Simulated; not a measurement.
Values are calculated unless marked as measured or tabulated.
Correlation energies from several functionals, in hartree. Species: Zn+ [Ar] 3d10 4s1; Co4+ [Ar] 3d5; Cr [Ar] 3d5 4s1; Mt4+ [Rn] 5f14 6d5; Rg [Rn] 5f14 6d10 7s1. Code: a radial shooting solver on a logarithmic mesh with Libxc functionals. Model: non-relativistic Kohn-Sham, LDA (Slater exchange, Perdew-Wang correlation), spin-polarised, spherical densities, point nucleus. Every spin shell is full or empty, so the densities are truly spherical. Functionals are evaluated on that one density, not self-consistently.

| functional | Zn+ | Co4+ | Cr | Mt4+ | Rg |
|---|---|---|---|---|---|
| PW92 | -2.6069 | -2.0644 | -1.9370 | -11.601 | -12.087 |
| PZ | -2.6020 | -2.0520 | -1.9269 | -11.611 | -12.103 |
| Wigner | -1.5244 | -1.1434 | -1.1090 | -5.6435 | -6.0215 |
| Chachiyo | -2.5669 | -2.0251 | -1.9002 | -11.485 | -11.967 |
| PBEsol | -1.5758 | -1.1999 | -1.1354 | -7.7932 | -8.1624 |
| LYP | -1.3973 | -1.0682 | -1.0085 | -5.9030 | -6.1987 |
| P86 | -1.5594 | -1.1829 | -1.1160 | -7.8328 | -8.2103 |
| PW91 | -1.4938 | -1.1423 | -1.0730 | -7.5012 | -7.8476 |
| AM05 | -2.4018 | -1.8973 | -1.7751 | -11.013 | -11.469 |
| revTPSS | -1.3984 | -1.0631 | -1.0016 | -7.0501 | -7.3920 |
| SCAN | -1.3918 | -1.0332 | -0.99240 | -7.0563 | -7.4040 |
| r2SCAN | -1.3998 | -1.0411 | -1.0012 | -7.0541 | -7.4024 |
| Tao-Mo | -1.3111 | -0.98553 | -0.92340 | -6.8917 | -7.2203 |

Run times: 5 timed runs behind this took 0.13 to 0.34 s of wall time each (median 0.16 s), on one thread (processor not recorded).
